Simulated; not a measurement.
The carbon ion C3+, configuration [He] 3d1 (not the ground configuration). Method: non-relativistic Kohn-Sham, PW91, spin-polarised, spherical densities, point nucleus; open shells are filled with parallel spins first; computed with a radial shooting solver on a logarithmic mesh with Libxc functionals.

X-ray form factor f0, the Fourier transform of the density (f0(0) = 3):

sin(theta)/lambda (1/angstrom),f0 (electrons)
0.05,2.863
0.1,2.547
0.15,2.228
0.2,2.009
0.25,1.893
0.3,1.837
0.4,1.768
0.5,1.681
0.6,1.571
0.8,1.331
1,1.096
1.25,0.838
1.5,0.633
2,0.358

Time and hardware: the run behind this took 0.12 s of wall time on one thread (processor not recorded).
